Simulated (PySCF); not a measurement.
**Electron correlation in At (astatine, neutral)**

[Xe] 4f14 5d10 6s2 6p5, 2P determinant. Computed with PySCF 2.14 in ANO-RCC-VTZP (8s7p5d3f2g, 93 functions), with the spin-free X2C one-electron Hamiltonian (Gaussian nucleus). Frozen: [Kr] 4d10 4f14; 25 electrons correlated.

```tsv
level	correlation energy (mhartree)
CCSD	-689.30
(T)	-17.47
CCSD(T)	-706.77
```

Diagnostics: T1 = 0.0058, D1 = 0.0285, largest double amplitude 0.035.

Problem. Is a single reference adequate?

Solution. Yes, within this model without spin-orbit coupling: T1 lies below 0.03 and no double amplitude reaches 0.07.
